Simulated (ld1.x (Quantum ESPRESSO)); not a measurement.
**LDA (PZ) ultrasoft dataset for lanthanum (La), scalar-relativistic all-electron reference.**

ld1.x (Quantum ESPRESSO) 7.5 input, shortened:

```
&input
   title='La', zed=57., rel=1, dft='PZ', iswitch=3,
   config='[Xe] 4f0 5d1 6s2 6p0'
 /
 &inputp
   pseudotype=3, tm=.true., lloc=-1, rcloc=1.40,
   nlcc=.false.,
   which_augfun='PSQ', rmatch_augfun=1.45
 /
8
6S  1  0   2.00   0.00  3.80  4.20  0.0
6S  1  0   0.00   0.65  3.80  4.20  0.0
5P  2  1   6.00   0.00  2.35  2.55  0.0
6P  3  1   0.00   0.00  2.35  2.55  0.0
5D  3  2   1.00   0.00  3.45  3.65  0.0
5D  3  2   0.00   1.45  3.45  3.65  0.0
4F  4  3   0.00   0.00  1.45  1.70  0.0
4F  4  3   0.00   1.35  1.45  1.70  0.0
 &test
   configts(1)='4f0 5p6 5d1 6s2 6p0'
 /
```

All-electron outer shells of the reference configuration (LDA (PZ), scalar-relativistic, ld1.x):

```tsv
shell	level (eV)	outermost node (bohr)	outermost maximum (bohr)
4d	-103.83	0.32	0.68
5s	-39.06	0.77	1.41
5p	-22.48	0.83	1.58
4f	-4.58	–	0.75
6s	-3.82	1.86	3.74
5d	-3.21	0.95	2.24
6p	-1.41	2.20	4.93
```

**Question.** Is a potential produced?

**Answer.** No. ld1.x (Quantum ESPRESSO) 7.5 stopped with "chargeps: negative rho": the pseudo-density turned negative during the self-consistent test, most likely because a state had been found with a wrong node count and its wave set to zero before. Before that it printed "Warning: n=1, l=0 expected 0 nodes, found 1".

The run behind this lasted 0.69 s of wall time on one thread (processor not recorded).
